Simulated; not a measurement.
One composition, many first guesses: BaCl2. Multiplicity 1 throughout.

Method: PBE-D3(BJ)/def2-TZVP with def2 ECPs, restricted.

```csv
,start,first stationary point,final structure,point group,ΔE (kcal/mol)
A,bent 90,minimum,"same bonds, bent, 124°",C2v,0.0
B,bent 120,minimum,"same bonds, bent, 124°",C2v,0.0
C,linear,saddle of order 2 (D∞h; linear; against the end: Ba–Cl 2.76 against 2.72 Å; sorted bond angles differing by up to 56°),"same bonds, bent, 124°",C2v,0.0
D,bent 150,minimum,"same bonds, bent, 124°",C2v,0.0
```

A symmetric start tends to keep its symmetry and may stop on a saddle point; such points were followed down their imaginary modes. ΔE is the electronic energy of the final structure above the lowest one found. Bonds are judged by distance (1.2 times the sum of covalent radii, 1.32 for bridging hydrogen, 1.5 where pieces are held stiffly; atoms across a flat four-ring of two O, N, S or halogen bridges, and doubly bridged s-block atoms, are not joined). These are local relaxations, not a global search.
